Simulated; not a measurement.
The numbers below are computed, except where a source is named.
Numerical settings for the francium ion Fr+, [Rn]. Level of theory: Dirac Kohn-Sham, PBE, spin-unpolarised, spherical densities, point nucleus (a radial shooting solver on a logarithmic mesh with Libxc functionals). The defaults (mesh step 0.008 in ln r, mesh end at 40 bohr or more with all orbitals vanishing there, Anderson mixing 0.5 over 9 steps, residual threshold near 1e-9 with the energy settled to 1e-9 hartree or 1e-11 of itself, here a cap of 53 iterations) give E = -24328.605 hartree and 6p3/2 at -16.174 eV in 14 iterations. Times are rough (one thread of a shared host). Changes against that run (0 stands for a change within the tolerance of the run):

setting                    iterations         converged  E (mhartree)  e(6p3/2) (meV)  CPU (s)
mesh step in ln r 0.12              4                no      diverged               -     0.01
mesh step in ln r 0.02             14               yes      +0.00156               0     0.09
mesh step in ln r 0.003            14               yes             0               0     0.51
mesh end (bohr) 3                  14  level above zero     +2.28e+03       +1.86e+04     0.16
mesh end (bohr) 1                  14  level above zero     +4.43e+05       +1.23e+06     0.16
residual threshold 0.001            9               yes             0            +1.8     0.16
residual threshold 1e-13           20               yes             0               0     0.25
mixing 0.2                         17               yes             0               0     0.24
linear mixing, mixing 0.5          30               yes             0               0     0.33
linear mixing, mixing 0.2          53                no             0         -0.0349     0.58
mixing history 2                   19               yes             0               0     0.24
iteration cap 2                     2                no      +2.2e+03       -8.93e+03     0.05

Settled on a wrong energy, with an occupied level pushed above zero by the early mesh end: mesh end (bohr) 3 (+2.28 hartree); mesh end (bohr) 1 (+443 hartree). Apart from these: no run marked as converged misses the energy by more than 1 mhartree. A mesh that ends early acts as a hard wall.

Hardware used for the timed runs behind this: one thread of Arm Neoverse V1. The machines were shared with other jobs.
